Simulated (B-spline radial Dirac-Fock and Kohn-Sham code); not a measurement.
Model: Dirac-Fock energy differences between relaxed states, corrected for Breit and QED terms. Program: a radial finite-basis atomic code. Electron correlation is not included.

Question: Identify the element and charge state from the binding energies below (tabulated ground configuration; the least bound level is included).

```
level  binding energy (eV)
   1s             160787.5
   2s              31947.9
4d3/2               1352.3
4f5/2                813.2
5d3/2                266.8
   6s                148.7
5f7/2                82.49
```

Answer: Db⁵⁺: Z = 105 with 100 electrons, [Rn] 5f14. The hydrogen-like estimate √(E/Ry) = 108.7 for the K level lies 3.7 above Z (screening lowers it, relativity raises it); the outermost level, at 82.49 eV, fixes the charge.

Question: Identify the element and charge state from the binding energies below (tabulated ground configuration; the least bound level is included).

```csv
level,binding energy (eV)
1s,138429.7
2p3/2,20420.2
3p3/2,5307.0
5p3/2,305.6
6s,96.40
6p3/2,53.94
5f,38.55
```

Answer: Es³⁺: Z = 99 with 96 electrons, [Rn] 5f10. The hydrogen-like estimate √(E/Ry) = 100.9 for the K level lies 1.9 above Z (screening lowers it, relativity raises it); the outermost level, at 38.55 eV, fixes the charge.

Values without a named source are computed, but for edge energies of neutral atoms, which are taken from tables.
